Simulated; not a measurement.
Computed with an electronic-structure code on PBE0-D4/def2-TZVP structures; ΔE is electronic, products minus reactants. CCSD(T)/CBS adds triple-zeta CCSD(T) − MP2 to the extrapolated MP2 energy (def2 sets, frozen cores). This one scheme is used for every species. DFT in def2-TZVPP. B3LYP here is the variant with VWN-RPA as its local correlation; programs differ in this. One conformer a species, not always the lowest.

Reaction (substitution at a C–Si bond): `CSC(F)[SiH3]` + NH₃ → `CSC(N)F` + SiH₄

```csv
level,ΔE (kJ/mol),difference from CCSD(T)/CBS
PBE0-D4,12.5,-5.0
B3LYP-D4,12.9,-4.6
ωB97X-V,8.5,-9.0
ωB97M-V,12.2,-5.3
B2PLYP,10.9,-6.6
PBE,11.9,-5.6
SCS-MP2/def2-TZVPP,11.8,-5.7
HF/def2-QZVPP,1.2,-16.3
HF/CBS(def2),1.4,-16.1
MP2/CBS(def2),20.3,2.8
CCSD(T)/CBS,17.5,0
```

Largest T1 diagnostic among the species: 0.012.

In def2-TZVPP, CCSD(T) changes the Hartree–Fock value by +11.7 kJ/mol (the triples alone add +1.0 kJ/mol) and MP2 changes it by +14.5 kJ/mol. The D4 term adds +3.9 kJ/mol with B3LYP and +2.3 kJ/mol with PBE0; it sums over pairs of atoms, weighted by their polarisabilities, and B3LYP, whose exchange is more repulsive, gets the larger term.

CCSD(T)/CBS has its own doubt, a few kJ/mol and more with outer-core shells, so smaller differences from it don't rank the levels.

Wall times of runs on species here (4 to 12 atoms): PBE0-D4/def2-TZVPP single point (4 runs), 0.45 to 3.8 s each; CCSD(T)/def2-TZVPP single point (4 runs), 1 s to 4 min each. They ran on 2 to 4 threads of various AMD EPYC, Arm Neoverse and Intel Xeon processors (where recorded). Some hosts were shared, so the times are rough. The program was a development build.
